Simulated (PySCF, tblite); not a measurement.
Isomers of C6H9NOSi. Level: GFN2-xTB in tblite, geometry and Hessian alike; calculated harmonic values, unscaled, isolated species. Against measured fundamentals such values can be off by several per cent, at times by over 20. Modes of hydrogen on silicon can be 10 to 20 % off. One conformer each.

Electronic energies: PBE0/pcSseg-1 single points on the GFN2-xTB geometries (PySCF, gas phase).

```
                   SMILES  electronic energy, lowest = 0 (kcal/mol)
C=C1C[C@](C#N)(CO)[SiH2]1                                      80.7
         N[SiH2]Oc1ccccc1                                       0.0
      O=CNC1=C[SiH2]C=CC1                                      44.9
    C=C(C#N)C[SiH2]C(C)=O                                      66.9
      C=CC(C=C)O[SiH2]C#N                                      64.2
     N#C/C=C/[SiH2]OC1CC1                                      70.6
      C=CCO[SiH2]/C=C\C#N                                      68.2
```

**Question.** How do GFN2-xTB zero-point energies change the relative energies?

**Answer.** 
```json
{"SMILES": "N[SiH2]Oc1ccccc1", "ZPE (kcal/mol)": "84.2", "of it from modes above 1550 cm⁻¹": "43.1", "electronic (kcal/mol)": "0.0", "with ZPE, lowest = 0 (kcal/mol)": "0.0", "lowest mode (cm⁻¹)": "37", "rings": "1"}
{"SMILES": "O=CNC1=C[SiH2]C=CC1", "ZPE (kcal/mol)": "83.5", "of it from modes above 1550 cm⁻¹": "43.7", "electronic (kcal/mol)": "44.9", "with ZPE, lowest = 0 (kcal/mol)": "44.2", "lowest mode (cm⁻¹)": "37", "rings": "1"}
{"SMILES": "C=CC(C=C)O[SiH2]C#N", "ZPE (kcal/mol)": "81.6", "of it from modes above 1550 cm⁻¹": "45.6", "electronic (kcal/mol)": "64.2", "with ZPE, lowest = 0 (kcal/mol)": "61.6", "lowest mode (cm⁻¹)": "18", "rings": "0"}
{"SMILES": "C=C(C#N)C[SiH2]C(C)=O", "ZPE (kcal/mol)": "81.2", "of it from modes above 1550 cm⁻¹": "45.2", "electronic (kcal/mol)": "66.9", "with ZPE, lowest = 0 (kcal/mol)": "63.9", "lowest mode (cm⁻¹)": "15", "rings": "0"}
{"SMILES": "C=CCO[SiH2]/C=C\\C#N", "ZPE (kcal/mol)": "81.7", "of it from modes above 1550 cm⁻¹": "44.9", "electronic (kcal/mol)": "68.2", "with ZPE, lowest = 0 (kcal/mol)": "65.7", "lowest mode (cm⁻¹)": "18i", "rings": "0"}
{"SMILES": "N#C/C=C/[SiH2]OC1CC1", "ZPE (kcal/mol)": "82.7", "of it from modes above 1550 cm⁻¹": "42.9", "electronic (kcal/mol)": "70.6", "with ZPE, lowest = 0 (kcal/mol)": "69.1", "lowest mode (cm⁻¹)": "14", "rings": "1"}
{"SMILES": "C=C1C[C@](C#N)(CO)[SiH2]1", "ZPE (kcal/mol)": "82.8", "of it from modes above 1550 cm⁻¹": "43.1", "electronic (kcal/mol)": "80.7", "with ZPE, lowest = 0 (kcal/mol)": "79.2", "lowest mode (cm⁻¹)": "36", "rings": "1"}
```

The zero-point energies span 3.0 kcal/mol, from `C=C(C#N)C[SiH2]C(C)=O` to `N[SiH2]Oc1ccccc1`. Slightly imaginary modes are left out of the zero-point energy: `C=CCO[SiH2]/C=C\C#N` 17.9i cm⁻¹. The order is unchanged.

**Question.** And how do the electronic energies of GFN2-xTB itself compare?

**Answer.** `N[SiH2]Oc1ccccc1` 0.0; `O=CNC1=C[SiH2]C=CC1` 69.5; `C=CC(C=C)O[SiH2]C#N` 81.1; `C=C(C#N)C[SiH2]C(C)=O` 101.5; `C=CCO[SiH2]/C=C\C#N` 79.5; `N#C/C=C/[SiH2]OC1CC1` 70.4; `C=C1C[C@](C#N)(CO)[SiH2]1` 100.2 kcal/mol, lowest = 0. Against the energies above, taken from the same isomer `N[SiH2]Oc1ccccc1`, the largest difference is 34.6 kcal/mol.

**Question.** What do entropy and thermal enthalpy add at 298.15 K and 1 bar (rigid rotor, harmonic oscillator, one conformer each)?

**Answer.** 
| SMILES | point group | symmetry number | S (cal/(mol K)) | H − H(0) (kcal/mol) | ZPE + H − H(0) − TS (kcal/mol) |
| --- | --- | --- | --- | --- | --- |
| N[SiH2]Oc1ccccc1 | C1 | 1 | 97.1 | 6.66 | 61.9 |
| O=CNC1=C[SiH2]C=CC1 | Cs | 1 | 96.5 | 6.63 | 61.4 |
| C=C1C[C@](C#N)(CO)[SiH2]1 | C1 | 1 | 100.3 | 7.23 | 60.1 |

Not tabulated: `C=CC(C=C)O[SiH2]C#N` (lowest mode only 18 cm⁻¹); `C=C(C#N)C[SiH2]C(C)=O` (lowest mode only 15 cm⁻¹); `C=CCO[SiH2]/C=C\C#N` (lowest mode only 18i cm⁻¹); `N#C/C=C/[SiH2]OC1CC1` (lowest mode only 14 cm⁻¹).

Wall time of the runs with 18 atoms in the input, where recorded: PBE0/pcSseg-1 NMR shielding in PySCF (7 runs), 33 to 87 s each. They ran on one thread of various Arm Neoverse and Intel Xeon processors (where recorded). The times give a sense of scale. Some hosts were shared with other jobs.
